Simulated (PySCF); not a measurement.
Job file and geometry (Å, from GFN2-xTB) of an NMR shielding run on `C1=CC=C(PN(C)C)C=C1`, C$_{8}$H$_{12}$NP, GIAO PBE0/pcSseg-1 NMR shielding, non-relativistic, gas phase in PySCF 2.14.0, density-fitted response routines; density fitting, a coarse starting grid and PySCF grid level 2 are the driver's defaults:

```
$ OMP_NUM_THREADS=1 python probes_run.py task.json out

{"job": {"kind": "nmr", "xc": "PBE0", "basis": "pcSseg-1"}, "charge": 0, "multiplicity": 1}
C     -3.078070    -1.156249     0.079921
N     -1.820221    -0.434173     0.088403
C     -1.814694     0.676909     1.017675
P     -0.994847    -0.279186    -1.393875
C      0.702122    -0.027443    -0.745641
C      1.176206    -0.828537     0.287927
C      2.476559    -0.691728     0.736690
C      3.322460     0.230762     0.142520
C      2.864638     1.014404    -0.903873
C      1.561796     0.884341    -1.348576
H     -3.237011    -1.612722     1.060145
H     -3.031325    -1.943137    -0.671248
H     -3.935929    -0.509555    -0.140305
H     -2.043339     0.306991     2.019613
H     -2.555113     1.443606     0.754974
H     -0.825905     1.134146     1.033548
H     -1.186259     1.102261    -1.666813
H      0.508891    -1.548016     0.741722
H      2.834789    -1.306612     1.550043
H      4.338553     0.336429     0.493341
H      3.524291     1.731182    -1.371898
H      1.201996     1.495712    -2.165929
```

Question: Write the output of this run.

Answer: 
```
coarse grid: 18816 points
cycle   1  E = -707.4288740801  dE =  1.531e+00  |g| = 4.142e-01  |ddm| = 4.475e+00
cycle   2  E = -707.4202542377  dE =  8.620e-03  |g| = 4.670e-01  |ddm| = 1.077e+00
cycle   3  E = -707.4754919167  dE = -5.524e-02  |g| = 7.209e-02  |ddm| = 5.770e-01
cycle   4  E = -707.4763038701  dE = -8.120e-04  |g| = 3.977e-02  |ddm| = 1.049e-01
cycle   5  E = -707.4766521797  dE = -3.483e-04  |g| = 8.511e-03  |ddm| = 4.717e-02
cycle   6  E = -707.4766694310  dE = -1.725e-05  |g| = 3.576e-03  |ddm| = 1.377e-02
cycle   7  E = -707.4766725916  dE = -3.161e-06  |g| = 9.125e-04  |ddm| = 4.330e-03
final grid: 177048 points
cycle   8  E = -707.5353141131  dE = -4.568e-05  |g| = 9.885e-03  |ddm| = 5.180e-02
cycle   9  E = -707.5353030146  dE =  1.110e-05  |g| = 1.196e-02  |ddm| = 2.193e-02
cycle  10  E = -707.5353391584  dE = -3.614e-05  |g| = 1.501e-03  |ddm| = 1.325e-02
cycle  11  E = -707.5353396798  dE = -5.214e-07  |g| = 3.786e-04  |ddm| = 1.961e-03
cycle  12  E = -707.5353397136  dE = -3.382e-08  |g| = 9.343e-05  |ddm| = 4.547e-04
cycle  13  E = -707.5353397155  dE = -1.843e-09  |g| = 4.553e-05  |ddm| = 1.403e-04
cycle  14  E = -707.5353397160  dE = -5.027e-10  |g| = 1.050e-05  |ddm| = 5.293e-05
converged SCF energy = -707.5353397160

GIAO shielding tensors (ppm)
atom      isotropic    diamagn.    paramagn.     s11        s22        s33       span
  0 C      139.692     241.762    -102.069    114.364    119.977    184.735     70.371
  1 N      238.043     329.040     -90.996    195.727    251.888    266.514     70.787
  2 C      140.567     248.395    -107.829    114.140    124.582    182.979     68.839
  3 P      282.062     968.780    -686.717    179.835    292.848    373.505    193.670
  4 C       38.793     267.573    -228.780    -52.111     -0.539    169.029    221.141
  5 C       50.733     252.348    -201.614    -62.491     32.246    182.445    244.935
  6 C       52.698     254.049    -201.351    -59.666     40.204    177.555    237.221
  7 C       53.958     254.222    -200.264    -53.959     38.458    177.376    231.335
  8 C       53.926     253.673    -199.747    -56.033     40.432    177.378    233.411
  9 C       52.236     251.947    -199.711    -59.094     43.142    172.661    231.755
 10 H       28.727      28.448       0.279     23.753     26.511     35.916     12.163
 11 H       28.600      28.605      -0.005     24.498     26.462     34.840     10.342
 12 H       29.054      27.396       1.658     24.576     26.588     35.997     11.421
 13 H       29.245      31.733      -2.488     25.285     26.149     36.302     11.017
 14 H       29.386      31.030      -1.643     25.839     26.464     35.857     10.018
 15 H       28.953      33.422      -4.470     23.615     31.506     31.736      8.121
 16 H       25.753      32.597      -6.843     20.947     25.552     30.761      9.814
 17 H       23.750      34.645     -10.894     19.698     21.457     30.095     10.397
 18 H       24.049      31.079      -7.029     20.637     24.235     27.277      6.640
 19 H       24.256      29.023      -4.768     20.981     25.040     26.746      5.765
 20 H       24.176      29.338      -5.162     20.776     24.824     26.928      6.152
 21 H       24.072      33.143      -9.070     20.104     22.934     29.180      9.076
```

Size and cost of the density-fitted run: 237 basis functions, 50 s wall time on 1 thread of an Arm Neoverse V1, shared host.
